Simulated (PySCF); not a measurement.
Isomers of C2H15NOSi4, one GFN2-xTB conformer each. Single-point energies are computed at PBE0/pcSseg-1 (PySCF, gas phase, no added dispersion term), electronic only.

Question: Rank them by PBE0/pcSseg-1 energy, lowest first (kJ/mol).
A. `[CH3:1][SiH2:2][SiH2:3][Si@:4]([CH3:5])([OH:6])[SiH2:7][NH2:8]` with C1–Si2–Si3–Si4 -58°, Si2–Si3–Si4–C5 161°, Si3–Si4–O6–H 177°, Si3–Si4–Si7–N8 57°, Si4–Si7–N8–H -43° and 179°
B. `[CH3:1][SiH2:2][Si@H:3]([O:4][SiH3:5])[N:6]([CH3:7])[SiH3:8]` with C1–Si2–Si3–O4 161°, Si2–Si3–O4–Si5 -68°, Si2–Si3–N6–C7 -144°
C. `[CH3:1][CH2:2][SiH2:3][O:4][Si@@H:5]([NH2:6])[SiH2:7][SiH3:8]` with C1–C2–Si3–O4 -56°, C2–Si3–O4–Si5 23°, Si3–O4–Si5–N6 -51°, O4–Si5–N6–H 179° and -42°, O4–Si5–Si7–Si8 80°

Answer: C (0.0), B (8.6), A (60.7).

As drawn, the highest has an O–H bond, which the lowest lacks. Neighbours about 10 kJ/mol apart or less (CC[SiH2]O[Si@@H](N)[SiH2][SiH3] and C[SiH2][Si@H](O[SiH3])N(C)[SiH3]) can change places with a better method, another conformer or zero-point energy. GFN2-xTB itself gives, in the same order: 128.8, 0.0, 342.7. GFN2-xTB puts C[SiH2][Si@H](O[SiH3])N(C)[SiH3] lowest instead; measured from each level's own lowest isomer, the values differ by up to 282.0 kJ/mol (C[SiH2][SiH2][Si@](C)(O)[SiH2]N: 342.7 against 60.7).

Which frontier levels, dipoles and rotational constants go with these structures?

```
                          SMILES  HOMO (eV, PBE0/pcSseg-1)  LUMO (eV)  dipole (D)        A, B, C (MHz)
 CC[SiH2]O[Si@@H](N)[SiH2][SiH3]                     -7.34      -0.38        2.15   1360, 499.6, 471.1
C[SiH2][Si@H](O[SiH3])N(C)[SiH3]                     -7.02      -0.19        1.12  964.9, 778.6, 559.2
 C[SiH2][SiH2][Si@](C)(O)[SiH2]N                     -7.10      -0.70        1.34   1169, 606.0, 508.2
```

Timing: 3 timed runs behind this (PBE0/pcSseg-1 NMR shielding; inputs of 23 atoms) needed 70 s to 3.4 min of wall time each, on one thread of various Arm Neoverse and Intel Xeon processors. The hosts were shared, so the times are rough.
